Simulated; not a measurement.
Reactions of C₃H₅F (`CC=CF`).

Program: an electronic-structure code. Geometries: PBE0-D4/def2-TZVP. ΔE: electronic, gas phase. CCSD(T)/CBS adds triple-zeta CCSD(T) − MP2 to the extrapolated MP2 energy (def2 sets, frozen cores). This one scheme is used for every species. Double bonds are as drawn, so ΔE can hold a change between cis and trans. Functionals use def2-TZVPP. B3LYP here is the variant with VWN-RPA as its local correlation; programs differ in this. Each species was taken in one conformer, which may not be the lowest.

```
                                                    reaction  CCSD/CBS(def2) (kcal/mol)  B3LYP-D4 (kcal/mol)  ωB97X-V (kcal/mol)  r2SCAN-D4 (kcal/mol)  CCSD(T)/CBS(def2) (kcal/mol)
                   `C/C=C\F` + `BN(B)C` → `BN(B)CC` + `C=CF`                       -0.1                  0.3                 0.2                   0.4                          -0.2
`C/C=C\F` + `O[SiH2]O[SiH2]F` → `C[SiH](F)O[SiH2]O` + `C=CF`                      -11.1                -11.5               -11.3                 -12.2                         -11.3
                           `C/C=C\F` + H₂O → `C/C=C/O` + H–F                       -1.8                 -1.3                -1.2                  -1.5                          -2.2
                              `C/C=C\F` + H₂ → propene + H–F                      -24.1                -19.8               -19.5                 -18.6                         -23.3
                           `C/C=C\F` + H₂O → `O/C=C\F` + CH₄                        9.0                  5.9                 6.3                   5.5                           8.8
```

Largest T1 diagnostic: 0.013, for `O/C=C\F`.

Wall-clock times of runs on species here (2 to 14 atoms): PBE0-D4/def2-TZVPP single point (13 runs), 0.05 to 3.4 s each on 2 to 4 threads, plus one NVIDIA H100 GPU for one of the runs; PBE0-D4/def2-TZVP vibrational analysis (11 runs), 0.15 s to 2.7 min each on 2 to 4 threads. They ran on various AMD EPYC, Arm Neoverse and Intel Xeon processors (where recorded). Some hosts and some GPUs were shared with other jobs. The program was a development build.
